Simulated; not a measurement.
All-electron atom: Db7+ in [Rn] 5f12. Method: scalar-relativistic Kohn-Sham, LDA (Slater exchange, Perdew-Wang correlation), spin-unpolarised, spherical densities, finite nucleus; Fermi nuclear charge, rms radius 5.96 fm (estimated from 0.836 A^(1/3) + 0.57 fm); computed with a radial shooting solver on a logarithmic mesh with Libxc functionals.

Unscreened Slater integrals over Kohn-Sham orbitals (hartree).

integral,value
"F0(5f,5f)",1.0646
"F2(5f,5f)",0.54100
"F4(5f,5f)",0.35894
"F6(5f,5f)",0.26588
"F0(5f,6p)",0.79637
"F2(5f,6p)",0.33671
"G2(5f,6p)",0.17982
"G4(5f,6p)",0.14083
"F0(5f,6s)",0.91500
"G3(5f,6s)",0.25674
"F0(5f,5d)",1.1785
"F2(5f,5d)",0.58970
"F4(5f,5d)",0.39080
"G1(5f,5d)",0.72514
"G3(5f,5d)",0.45366
"G5(5f,5d)",0.32612
"F0(6p,6p)",0.69016
"F2(6p,6p)",0.38165
"F0(6p,6s)",0.74858
"G1(6p,6s)",0.45790
"F0(6p,5d)",0.83369
"F2(6p,5d)",0.28774
"G1(6p,5d)",0.080437
"G3(6p,5d)",0.078937
"F0(6s,6s)",0.83538
"F0(6s,5d)",0.97514
"G2(6s,5d)",0.17324
"F0(5d,5d)",1.3402
"F2(5d,5d)",0.70753
"F4(5d,5d)",0.48419

Derived for the open shells (J is the average intra-shell exchange parameter used in DFT+U). 5f: F4/F2 = 0.663, F6/F2 = 0.491, J = (286 F2 + 195 F4 + 250 F6)/6435 = 0.04525 hartree.

The run behind this took 0.16 s (wall time) on one thread (processor not recorded).
